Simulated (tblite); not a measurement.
Species: C6H15PSi.
Cartesian coordinates in Å at the GFN2-xTB level; atoms count from 1:
```
atom  x, y, z in Å
Si1   -3.3648    0.8043    0.6299
P2    -1.8439   -0.6238    1.4309
C3    -0.4548   -0.3589    0.1960
C4     0.5828   -1.4716    0.3376
C5     1.7392   -1.2547   -0.6341
C6     2.3899    0.1044   -0.3963
C7     1.3567    1.2186   -0.5321
C8     0.1994    0.9988    0.4380
H9    -3.1382    2.1053    1.2611
H10   -3.2968    0.9691   -0.8268
H11   -4.6849    0.2908    0.9896
H12   -2.3757   -1.7388    0.7868
H13   -0.8740   -0.3853   -0.8182
H14    0.9610   -1.4765    1.3635
H15    0.1139   -2.4422    0.1528
H16    1.3640   -1.3023   -1.6595
H17    2.4782   -2.0492   -0.5105
H18    3.2011    0.2604   -1.1107
H19    2.8184    0.1299    0.6081
H20    0.9708    1.2320   -1.5546
H21    1.8239    2.1862   -0.3362
H22    0.5706    1.0347    1.4663
H23   -0.5414    1.7956    0.3219
```

Calculated harmonic vibrations of the isolated species, GFN2-xTB (tblite), most abundant isotopes, no scaling. The method is semi-empirical: single wavenumbers can be off by several per cent or more. Modes of hydrogen on phosphorus and silicon can be 10 to 20 % off. One conformer, not necessarily the lowest.

Harmonic wavenumbers (cm⁻¹): 51.5, 83.7, 107.7, 139.8, 216.1, 234.5, 301.0, 330.8, 416.7, 427.3, 461.6, 474.4, 514.6, 521.6, 709.0, 741.6, 761.4, 775.9, 792.8, 818.8, 833.1, 869.5, 896.5, 928.5, 939.5, 969.9, 995.0, 1064.0, 1090.1, 1103.1, 1122.3, 1140.4, 1190.3, 1200.6, 1244.8, 1246.4, 1254.5, 1289.0, 1337.0, 1341.9, 1344.4, 1353.5, 1356.3, 1479.8, 1485.8, 1488.9, 1491.3, 1503.4, 2217.6, 2249.5, 2271.7, 2277.0, 2881.9, 2943.6, 2949.7, 2957.6, 2960.6, 2963.3, 2966.7, 2972.3, 2979.7, 2981.7, 2986.0.

A = 2894, B = 748.8, C = 646.7 MHz; mass 146.068 u (most abundant isotopes); point group C1, symmetry number 1.

Problem. What is the zero-point energy?

Solution. Half the sum of the wavenumbers: 42000 cm⁻¹ = 120.08 kcal/mol.

Problem. What is S at 350 K and 1 bar for an ideal gas of classical rigid rotors and harmonic oscillators?

Solution. Translation 41.67, rotation 30.30, vibration 34.65: S = 106.6 cal/(mol K).

Problem. And Cp and H(350 K) − H(0)?

Solution. Cp = 48.36 cal/(mol K), of which vibrations give 40.41 (their classical limit is 63 R = 125.2); H(350 K) − H(0) = 9.41 kcal/mol without the zero-point energy, 6.63 from vibrations.

Problem. Which modes carry the vibrational entropy at 350 K?

Solution. 51.5 cm⁻¹: 5.08; 83.7 cm⁻¹: 4.12; 107.7 cm⁻¹: 3.62; 139.8 cm⁻¹: 3.12; 216.1 cm⁻¹: 2.29; 234.5 cm⁻¹: 2.14 cal/(mol K); the other 57 give 14.30 together.

Problem. What must be added to the electronic energy to get the Gibbs energy at 350 K and 1 bar?

Solution. ZPE + [H(350 K) − H(0)] − T·S = 120.08 + 9.41 − 37.32 = 92.17 kcal/mol.

Problem. How do the functions run with temperature in this model?

Solution. 
```csv
T (K),S (cal/(mol K)),Cp (cal/(mol K)),H − H(0) (kcal/mol),G − H(0) (kcal/mol),ln q(vib)
50,59.2,12.7,0.49,-2.47,0.42
100,69.6,18.1,1.26,-5.70,1.50
298.15,99.4,41.7,7.08,-22.56,6.51
373.15,109.8,51.3,10.56,-30.41,8.54
500,126.9,65.5,18.00,-45.43,12.08
750,157.5,85.7,37.08,-81.07,19.13
1000,184.1,98.9,60.26,-123.85,25.91
```

q(vib) and H(0) count from the zero-point level.

Hindered rotation and anharmonicity are outside this model. Other conformers, if any are populated, would add a mixing term that is left out. The structure is chiral; the term R ln 2 for an equal mix with its mirror image is left out.

The GFN2-xTB harmonic vibrations run behind this (23 atoms in its input) took 0.88 s (wall time) on one thread of Arm Neoverse V2. The host was shared with other jobs.
